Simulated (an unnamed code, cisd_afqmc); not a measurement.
System: SnH₂Br, charge 0, doublet. SnH2Br (SMILES [Br][SnH2], doublet).
B3LYP-D3(BJ)/def2-TZVP minimum from the unnamed code:
```
Sn
H 1 1.7337
H 1 1.7337 2 110.54
Br 1 2.5230 2 105.11 3 112.93
```
Charge 0, spin multiplicity 2.

Total energies in def2-SVP, 13 correlated electrons, 23 frozen orbitals. UHF or UKS for unpaired electrons; spin-orbit terms are left out. Correlated methods leave the cores frozen (noble-gas shells, and filled d and f shells in the p block). Past Kr the def2 sets carry scalar-relativistic core potentials. AFQMC/CISD: phaseless, guided by CISD from CCSD amplitudes; bars are statistical, one sigma. Outlying blocks are dropped, and bars are widened where a walk drifts. Over all cases where full CI ran beside it in this data, AFQMC minus full CI had a median of +0.1 mEh and passed +0.4 mEh in a tenth of the cases. Spin-orbit terms, left out, reach several kcal/mol for Br and I, and more for heavier atoms.

```csv
method,program,energy (Eh),minus CCSDT(Q) (mEh)
HF,unnamed code,-2786.62320,225.43
MP2,unnamed code,-2786.81378,34.85
CCSD,unnamed code,-2786.84234,6.28
CCSD(T),unnamed code,-2786.84743,1.20
CCSDT(Q),unnamed code,-2786.84863,0.00
AFQMC/CISD,cisd_afqmc,-2786.8483 ± 0.0002,0.3 ± 0.2
```

Rough core times of the unnamed code's runs on a shared machine: CCSD(T) under 20 s, CCSDT(Q) 2 min.
